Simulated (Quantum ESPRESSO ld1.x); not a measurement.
The numbers below are computed, except where a source is named.
One sound ld1.x (Quantum ESPRESSO 7.5) input for the lawrencium ion Lr+ gives E = -33551.2826 hartree in 37 iterations:

```
 &input
    zed=103.0,
    iswitch=1,
    rel=0,
    dft='PW',
    config='[Rn] 5f14 7s2',
    prefix='ld1',
    max_out_wfc=37,
    file_charge='ld1.rho',
 /
```

Changed or added lines, one case at a time, and what came of them:

- dx=0.2: silently wrong. The radial step is too large to integrate the orbitals; the run ends without a warning, but the energy is off by -2.168 hartree against the default mesh.
- isic=1 latt=1: refused. The program stops in ld1_readin with "isic and latter correction not allowed": the two corrections exclude each other.
- config='[Rn] 5f14 7s2 7p4': not converged. The string holds 106 electrons for Z = 103, so the species has charge -3 and is not the one meant. The extra electrons are not bound, and the cycle does not converge.
- config='[Rn] 5f14 7s2 1s1': refused. The program stops in el_config with "wavefunction 1S found too many times": the bracketed core already holds 1s.
- atom='Lr': harmless. atom and zed name the same element, and the result equals that of the sound run.
- config='[Rn] 5f14 7s2 7s2': refused. The program stops in el_config with "wavefunction 7S found too many times": a shell may stand twice only as spin up and down (lsd = 1) or as its two j (rel = 2, l > 0), within their capacities.
- noscf=.true.: ran as typed. With noscf the program prints the levels of a bare nucleus, with no screening and no total energy; they are not those of the atom.
